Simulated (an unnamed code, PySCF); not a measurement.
Constitutional and geometric isomers with formula C2H4N2. All species are isolated molecules in the gas phase. One relaxed conformer stands for each flexible species; it need not be the lowest. Strings in code marks are SMILES. Quantity: electronic energy of isomers of C2H4N2 relative to `CNC#N`. Level 1: PBE-D3(BJ)/def2-TZVP // r2SCAN-D4/def2-TZVP (PySCF). Level 2: frozen-core CCSD(T)/cc-pVQZ // r2SCAN-D4/def2-TZVP (unnamed code).

```tsv
case	level 1 (kcal/mol)	level 2 (kcal/mol)
`CN=C=N`	-3.1	4.0
`[H]/N=C/C=N/[H]` (N–C–C–N torsion 180°)	6.2	6.5
`[H]/N=C/N=C` (C–N–C–N torsion 52°)	9.3	withheld
`N=C=CN` (C–C–N–H torsion 6°)	17.3	22.9
`NC#CN`	28.7	32.8
```

### Question
Fit level 2 = a + b·x to the 4 complete rows by least squares, with x = level 1 in kcal/mol. Give a, b and the rms residual, and predict the withheld value.

### Answer
Means of the 4 rows: x̄ = 12.275, ȳ = 16.55 kcal/mol. Σ(x − x̄)² = 568.33 and Σ(x − x̄)(y − ȳ) = 552.82, so b = 0.973 and a = ȳ − b·x̄ = 4.61 kcal/mol. The rms residual is 2.51 kcal/mol. At x = 9.3 the line gives 13.7 kcal/mol. The run for `[H]/N=C/N=C` (C–N–C–N torsion 52°) gave 11.2 kcal/mol, so the line is off by 2.5 kcal/mol, within twice the rms residual.

Codes: unnamed code, PySCF.
